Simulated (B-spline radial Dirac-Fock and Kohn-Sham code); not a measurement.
Level of theory: Dirac-Fock (average of configuration) total-energy differences with a finite nucleus, the Breit interaction including its frequency dependence, and self-energy and vacuum-polarisation corrections; an atomic code on a B-spline grid. Free atoms and ions in their tabulated ground configurations, energies from the vacuum level.

Question: Order these levels by binding energy, lowest first.
A. Am²⁺ 3d5/2
B. Np⁵⁺ 3d5/2
C. Au⁵⁺ 3d3/2
D. Sm⁶⁺ 3p1/2
E. Ho²⁺ 3s
F. Th³⁺ 3d3/2

Answer: D (1644.0 eV), E (2151.7 eV), C (2375.1 eV), F (3520.1 eV), B (3735.1 eV), A (3912.1 eV).

Values without a named source are computed, but for edge energies of neutral atoms, which are taken from tables.
